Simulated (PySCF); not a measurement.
Species: C5H7NSi.
Bonds: Si1–C2, C2–C3 (aromatic), C3–C4 (aromatic), C4–C5 (aromatic), C5–C6 (aromatic), C6–N7 (aromatic), C2–N7 (aromatic). Hydrogens: H8, H9, H10 on Si1; H11 on C3; H12 on C4; H13 on C5; H14 on C6.

The same species was optimised twice, with GFN2-xTB and with PBE0-D3(BJ)/def2-SVP (PySCF), and the same property calculations (PySCF, gas phase) were run on both structures.

| coordinate | GFN2-xTB | PBE0-D3(BJ)/def2-SVP | change |
| --- | --- | --- | --- |
| C2–N7 (Å) | 1.331 | 1.343 | +0.012 |
| C5–C6 (Å) | 1.388 | 1.397 | +0.009 |
| C3–C4 (Å) | 1.385 | 1.394 | +0.009 |
| C6–N7 (Å) | 1.319 | 1.328 | +0.009 |
| C2–C3 (Å) | 1.392 | 1.400 | +0.008 |
| C4–C5 (Å) | 1.386 | 1.391 | +0.005 |
| Si1–C2 (Å) | 1.893 | 1.890 | -0.003 |
| Si1–C2–C3 (°) | 124.5 | 123.9 | -0.6 |
| C3–C2–N7 (°) | 121.3 | 122.0 | +0.7 |
| C2–N7–C6 (°) | 119.2 | 118.7 | -0.5 |
| C4–C5–C6 (°) | 117.9 | 118.3 | +0.4 |
| C2–C3–C4 (°) | 119.4 | 119.0 | -0.4 |
| C3–C4–C5 (°) | 118.7 | 118.6 | -0.1 |
| C5–C6–N7 (°) | 123.4 | 123.4 | 0.0 |
| Si1–C2–N7 (°) | 114.1 | 114.2 | +0.1 |

Rotational constants: A = 5622, B = 1552, C = 1234 MHz (GFN2-xTB) against A = 5520, B = 1544, C = 1224 MHz (PBE0-D3(BJ)/def2-SVP). Point groups within 0.08 Å: Cs and Cs. Atoms that the bonding makes alike are paired by their places after alignment.

On the GFN2-xTB structure: lowest singlet, TDDFT (eV) 4.46 [PBE0/def2-SVPD]; lowest triplet, Tamm–Dancoff (eV) 3.79 [PBE0/def2-SVPD]; isotropic polarisability (au) 89.8 [PBE0/def2-SVPD]; HOMO (eV) -7.21 [PBE0/def2-SVPD]; LUMO (eV) -1.11 [PBE0/def2-SVPD]; dipole (D) 2.34 [PBE0/def2-SVPD]; HOMO (eV) -7.22 [PBE0/pcSseg-1]; LUMO (eV) -1.05 [PBE0/pcSseg-1]; dipole (D) 2.28 [PBE0/pcSseg-1]; GIAO shielding of Si1 (ppm) 423.6 [PBE0/pcSseg-1]; GIAO shielding of C2 (ppm) 19.7 [PBE0/pcSseg-1]; GIAO shielding of C3 (ppm) 50.1 [PBE0/pcSseg-1]; GIAO shielding of C4 (ppm) 46.9 [PBE0/pcSseg-1]; GIAO shielding of C5 (ppm) 59.3 [PBE0/pcSseg-1]; GIAO shielding of C6 (ppm) 31.5 [PBE0/pcSseg-1]; GIAO shielding of N7 (ppm) -116.4 [PBE0/pcSseg-1].

Problem. What do these properties become on the PBE0-D3(BJ)/def2-SVP structure?

Solution. 
```csv
property,level,on GFN2-xTB,on PBE0-D3(BJ)/def2-SVP,change
"lowest singlet, TDDFT (eV)",PBE0/def2-SVPD,4.46,4.46,0.00
"lowest triplet, Tamm–Dancoff (eV)",PBE0/def2-SVPD,3.79,3.79,0.00
isotropic polarisability (au),PBE0/def2-SVPD,89.8,91.8,+2.0
HOMO (eV),PBE0/def2-SVPD,-7.21,-7.32,-0.11
LUMO (eV),PBE0/def2-SVPD,-1.11,-1.22,-0.11
dipole (D),PBE0/def2-SVPD,2.34,2.53,+0.19
"energy, GFN2-xTB geometry as zero (kcal/mol)",PBE0/def2-SVPD,0.0,-1.2,-1.2
HOMO (eV),PBE0/pcSseg-1,-7.22,-7.34,-0.12
LUMO (eV),PBE0/pcSseg-1,-1.05,-1.16,-0.11
dipole (D),PBE0/pcSseg-1,2.28,2.50,+0.22
"energy, GFN2-xTB geometry as zero (kcal/mol)",PBE0/pcSseg-1,0.0,-0.7,-0.7
GIAO shielding of Si1 (ppm),PBE0/pcSseg-1,423.6,421.8,-1.8
GIAO shielding of C2 (ppm),PBE0/pcSseg-1,19.7,18.2,-1.5
GIAO shielding of C3 (ppm),PBE0/pcSseg-1,50.1,47.5,-2.6
GIAO shielding of C4 (ppm),PBE0/pcSseg-1,46.9,44.8,-2.1
GIAO shielding of C5 (ppm),PBE0/pcSseg-1,59.3,56.7,-2.6
GIAO shielding of C6 (ppm),PBE0/pcSseg-1,31.5,28.5,-3.0
GIAO shielding of N7 (ppm),PBE0/pcSseg-1,-116.4,-121.0,-4.6
```

The heavy atoms differ by 0.010 Å rms after alignment. Among bonds between heavy atoms C2–N7 changes most (+0.012 Å). Changes are differences of the printed values. Neither structure is proved a minimum here.

Wall-clock times with 14 atoms in the input: PBE0/pcSseg-1 NMR shielding (2 runs), 16 to 24 s each; PBE0-D3(BJ)/def2-SVP geometry optimisation, 66 s; TDDFT PBE0/def2-SVPD (2 runs), 23 s to 3.2 min each. They ran on one thread (processor not recorded). Each time covers all that its run computed.
